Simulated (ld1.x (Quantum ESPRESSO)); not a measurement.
# Logarithmic derivatives: arsenic, TM

| Quantity | Value |
| --- | --- |
| Element | arsenic |
| Generator | ld1.x (Quantum ESPRESSO) 7.5 |
| Type | norm-conserving Troullier–Martins (Kleinman–Bylander form) |
| Functional | PBEsol |
| Relativity | scalar-relativistic |
| Frozen core | [Ar] 3d10 |
| Valence charge | 5 |
| Reference configuration | 4s1.5 4p3.5 |
| Partial waves | 4s (bound): rc 1.30 bohr; 4p (bound): rc 1.55 bohr; 4d channel at -0.1 Ry: rc 1.25 bohr |
| Local potential | the d channel |
| Core correction | a·sin(br)/r model core inside 1.52 bohr |

The phase is arctan(r·u′/u) with u = r·R(r), unwrapped; energies in Ry, scanned from -3 to 5 Ry. A pole is an energy at which the radial function vanishes at the test radius. The pseudo phase is shifted by a multiple of π to meet the all-electron one at the reference energy, and phase errors are pseudo minus all-electron; the curves can meet again beyond the range given. Levels narrower than the energy grid can be missing from the lists of poles.

| channel | radius (bohr) | reference energy (Ry) | poles, all-electron | poles, pseudo | unbroken range about the reference energy with phases within 0.05 rad | phase error 1 Ry above the reference energy (rad) |
| --- | --- | --- | --- | --- | --- | --- |
| s | 1.71 | -1.10 | 3.86 | 3.14 | below 3.4 | -0.004 |
| p | 1.71 | -0.41 | none | none | the whole range | -0.011 |
| d | 1.71 | -0.10 | -2.86 | none | -1.4 to 0.6 | +0.079 |

Note: ghost states, extra bound levels that the all-electron valence spectrum of the same l lacks: s at -1776.3 eV, p at -807.6 eV. A true bound ghost makes a file unfit for plane-wave use.

Phases in the s channel:

| E (Ry) | all-electron | pseudo |
| --- | --- | --- |
| -3.00 | 0.969 | 0.966 |
| -2.52 | 0.835 | 0.831 |
| -2.04 | 0.619 | 0.616 |
| -1.56 | 0.265 | 0.263 |
| -1.08 | -0.228 | -0.228 |
| -0.60 | -0.685 | -0.687 |
| -0.12 | -0.987 | -0.991 |
| 0.36 | -1.171 | -1.177 |
| 0.84 | -1.288 | -1.296 |
| 1.32 | -1.368 | -1.379 |
| 1.80 | -1.427 | -1.442 |
| 2.28 | -1.472 | -1.491 |
| 2.76 | -1.508 | -1.535 |
| 3.24 | -1.538 | -1.581 |
| 3.72 | -1.564 | -1.645 |
| 4.20 | -1.587 | -1.924 |
| 4.68 | -1.607 | -4.550 |

Run time: the run behind this took 1 s (wall time) on one thread (processor not recorded).
